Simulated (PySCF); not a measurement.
**³³S chemical shifts**

PySCF 2.14.0 with density-fitted response routines calculation with GFN2-xTB geometry and NMR shieldings at PBE0/pcSseg-1/GIAO; one averaged value for each set of equivalent atoms, a single conformation, gas phase, relativity neglected.

Shieldings were converted by a linear fit to measured shifts: ³³S: δ = 158.28 − 0.937σ (rms 33.3 ppm, 20 shifts vs sulfate, solution or neat liquid). A few per cent of atoms miss by over 2 rms, more outside the fitted compound classes.

(1) Give the ³³S shifts of `C1CS[SiH2]S1`.

(2) Match the shifts 156, -1, -140, -367, -449, -492 ppm to `CCCCOC(=S)O[SiH3]`, `CC[P@@]1(=S)C[C@H](C)[C@H]1C`, `O=S(=O)(Cl)[C@@H](F)CC(F)(F)F`, `CO[C@@H]1O[C@@H](C)[Si@@H]1SC`, `Fc1ccc2snnc2c1`, `C=C[Si]1(CC)CSC1`.

Results:

(1) 
| compound | environment | δ (ppm) |
| --- | --- | --- |
| C1CS[SiH2]S1 | sulfur bonded to C, Si, in a 5-membered ring (×2) | -443 |

(2) 156: Fc1ccc2snnc2c1 (aromatic ring sulfur); -1: O=S(=O)(Cl)[C@@H](F)CC(F)(F)F (sulfonyl sulfur); -140: CCCCOC(=S)O[SiH3] (thione sulfur); -367: C=C[Si]1(CC)CSC1 (sulfide sulfur); -449: CO[C@@H]1O[C@@H](C)[Si@@H]1SC (sulfur bonded to C, Si); -492: CC[P@@]1(=S)C[C@H](C)[C@H]1C (sulfur bonded to P).

Run times: 7 timed runs behind this (PBE0/pcSseg-1 NMR shielding; inputs of 11 to 24 atoms) needed 18 s to 1.9 min of wall time each (median 76 s), on one thread of various AMD EPYC and Arm Neoverse processors (where recorded). Some hosts were shared with other jobs.
